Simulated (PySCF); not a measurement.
Job file and geometry (Å, from GFN2-xTB) of an NMR shielding run on SMILES F[CH2][GeH2][NH][GeH3], CH8FGe2N, GIAO PBE0/pcSseg-1 NMR shielding, non-relativistic, gas phase in PySCF 2.14.0, density-fitted response routines; density fitting, a coarse starting grid and PySCF grid level 2 are the driver's defaults:

```
$ OMP_NUM_THREADS=1 python probes_run.py task.json out

{"job": {"kind": "nmr", "xc": "PBE0", "basis": "pcSseg-1"}, "charge": 0, "multiplicity": 1}
F      0.500440    -1.336347     1.181124
C      1.531228    -0.903887     0.362391
Ge     1.094759     0.940857    -0.228323
N     -0.649969     0.844221    -0.687885
Ge    -1.920909    -0.267159     0.034651
H      2.452150    -0.980052     0.944642
H      1.576459    -1.604178    -0.475419
H      1.363537     1.930671     0.886487
H      1.900096     1.344916    -1.438250
H     -1.026383     1.660578    -1.143738
H     -1.665524    -1.654826    -0.455371
H     -3.217891     0.242953    -0.524925
H     -1.942382    -0.217260     1.526888
```

Question: Write the output of this run.

Answer: 
```
coarse grid: 50208 points
cycle   1  E = -4350.1815853712  dE = -1.019e+00  |g| = 1.301e+00  |ddm| = 3.373e+00
cycle   2  E = -4350.0555774412  dE =  1.260e-01  |g| = 1.475e+00  |ddm| = 1.357e+00
cycle   3  E = -4350.3009986884  dE = -2.454e-01  |g| = 2.489e-01  |ddm| = 9.781e-01
cycle   4  E = -4350.3123496988  dE = -1.135e-02  |g| = 8.306e-02  |ddm| = 2.230e-01
cycle   5  E = -4350.3133980007  dE = -1.048e-03  |g| = 1.224e-02  |ddm| = 6.531e-02
cycle   6  E = -4350.3134217742  dE = -2.377e-05  |g| = 4.886e-03  |ddm| = 1.090e-02
cycle   7  E = -4350.3134250307  dE = -3.257e-06  |g| = 7.500e-04  |ddm| = 3.005e-03
final grid: 102856 points
cycle   8  E = -4350.3134171753  dE = -6.013e-09  |g| = 9.219e-04  |ddm| = 1.460e-03
cycle   9  E = -4350.3134170201  dE =  1.552e-07  |g| = 1.347e-03  |ddm| = 1.425e-03
cycle  10  E = -4350.3134173348  dE = -3.146e-07  |g| = 1.035e-04  |ddm| = 8.176e-04
cycle  11  E = -4350.3134173371  dE = -2.321e-09  |g| = 2.766e-05  |ddm| = 1.081e-04
cycle  12  E = -4350.3134173372  dE = -1.382e-10  |g| = 4.564e-06  |ddm| = 2.166e-05
converged SCF energy = -4350.3134173372

GIAO shielding tensors (ppm)
atom      isotropic    diamagn.    paramagn.     s11        s22        s33       span
  0 F      464.406     476.710     -12.304    386.124    484.045    523.050    136.926
  1 C      104.959     245.312    -140.353     50.945     85.849    178.084    127.139
  2 Ge    1420.042    2755.254   -1335.213   1306.873   1382.041   1571.211    264.338
  3 N      292.972     328.034     -35.062    256.274    278.892    343.749     87.475
  4 Ge    1459.582    2755.704   -1296.123   1329.388   1417.638   1631.719    302.331
  5 H       26.380      28.115      -1.735     21.419     26.086     31.634     10.214
  6 H       26.255      29.208      -2.953     20.990     26.023     31.751     10.761
  7 H       26.590      28.819      -2.229     19.615     21.472     38.683     19.068
  8 H       26.947      28.676      -1.728     19.979     21.808     39.055     19.076
  9 H       32.959      32.684       0.275     20.697     29.984     48.196     27.499
 10 H       27.214      29.814      -2.600     20.376     23.129     38.137     17.761
 11 H       27.325      28.811      -1.486     20.152     22.715     39.107     18.955
 12 H       27.161      29.550      -2.389     20.416     22.990     38.078     17.662
```

Relativistic effects, spin–orbit coupling among them, are left out; they matter for Ge and for the light atoms bonded to it.

Size and cost of the density-fitted run: 173 basis functions, 47 s wall time on 1 thread of an Arm Neoverse N1, shared host; peak memory 0.77 GiB.
